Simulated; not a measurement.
A nucleus of charge 92.4 with 92 electrons, 92 electrons, occupied as [Rn] 5f4 6d1 7s1. Method: Dirac Kohn-Sham, PBE, spin-unpolarised, spherical densities, point nucleus; open shells are shared between the two j in proportion to 2j + 1; computed with a radial shooting solver on a logarithmic mesh with Libxc functionals.

Unscreened Slater integrals over Kohn-Sham orbitals (cm^-1). Large and small components are both included.

| integral | value |
|---|---|
| F0(5f7/2,5f7/2) | 129740 |
| F2(5f7/2,5f7/2) | 61702 |
| F4(5f7/2,5f7/2) | 39424 |
| F6(5f7/2,5f7/2) | 28644 |
| F0(5f7/2,6d5/2) | 73209 |
| F2(5f7/2,6d5/2) | 23539 |
| F4(5f7/2,6d5/2) | 12676 |
| G1(5f7/2,6d5/2) | 17265 |
| G3(5f7/2,6d5/2) | 11657 |
| G5(5f7/2,6d5/2) | 8440.5 |
| F0(5f7/2,6d3/2) | 77276 |
| F2(5f7/2,6d3/2) | 26180 |
| G3(5f7/2,6d3/2) | 13491 |
| G5(5f7/2,6d3/2) | 9754.0 |
| F0(5f7/2,5f5/2) | 132380 |
| F2(5f7/2,5f5/2) | 63162 |
| F4(5f7/2,5f5/2) | 40414 |
| G2(5f7/2,5f5/2) | 63093 |
| G4(5f7/2,5f5/2) | 40380 |
| G6(5f7/2,5f5/2) | 29359 |
| F0(6d5/2,6d5/2) | 58081 |
| F2(6d5/2,6d5/2) | 29239 |
| F4(6d5/2,6d5/2) | 18919 |
| F0(6d5/2,6d3/2) | 59965 |
| F2(6d5/2,6d3/2) | 30187 |
| G2(6d5/2,6d3/2) | 30115 |
| G4(6d5/2,6d3/2) | 19519 |
| F0(6d5/2,5f5/2) | 73738 |
| F2(6d5/2,5f5/2) | 22972 |
| F4(6d5/2,5f5/2) | 12190 |
| G1(6d5/2,5f5/2) | 15824 |
| G3(6d5/2,5f5/2) | 10880 |
| G5(6d5/2,5f5/2) | 7928.7 |
| F0(6d3/2,6d3/2) | 62048 |
| F2(6d3/2,6d3/2) | 31393 |
| F0(6d3/2,5f5/2) | 77890 |
| F2(6d3/2,5f5/2) | 25633 |
| G1(6d3/2,5f5/2) | 18588 |
| G3(6d3/2,5f5/2) | 12682 |
| F0(5f5/2,5f5/2) | 135130 |
| F2(5f5/2,5f5/2) | 64752 |
| F4(5f5/2,5f5/2) | 41502 |

The run behind this took 0.24 s of wall time on one thread (processor not recorded).
